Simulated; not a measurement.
Polarisability of the bohrium ion Bh2+, [Rn] 5f14 6d4 7s1, at imaginary frequency. Method: scalar-relativistic Kohn-Sham, LDA (Slater exchange, VWN5 correlation), spin-polarised, spherical densities, finite nucleus; open shells are filled with parallel spins first (spin-orbit coupling, left out, can overturn this in heavy ions); Fermi nuclear charge, rms radius 5.97 fm (estimated from 0.836 A^(1/3) + 0.57 fm); computed with a radial shooting solver on a logarithmic mesh with Libxc functionals. Response by self-consistent Sternheimer equations with the Hartree and adiabatic LDA kernel, the relativistic mass of each level held fixed and spin-orbit coupling left out.

w (hartree)  alpha1(iw) (bohr^3)
0.00266                    19.39
0.0143                     19.37
0.0360                     19.27
0.0697                     18.95
0.118                      18.19
0.186                      16.76
0.280                      14.55
0.413                      11.80
0.605                      8.947
0.892                      6.364
1.35                       4.219
2.12                       2.547
3.59                       1.334
6.94                      0.5408
17.5                      0.1254

Static values: alpha1 = 19.39 bohr^3 (2.874 angstrom^3; uncoupled 32.69). C6 = 167.6, triple-dipole C9 = 2181 atomic units. One-pole (London) frequency 4 C6 / (3 alpha1^2) = 0.594 hartree, against 0.843 for minus the highest occupied eigenvalue.

The run behind this took 4.1 s (wall time) on one thread (processor not recorded).
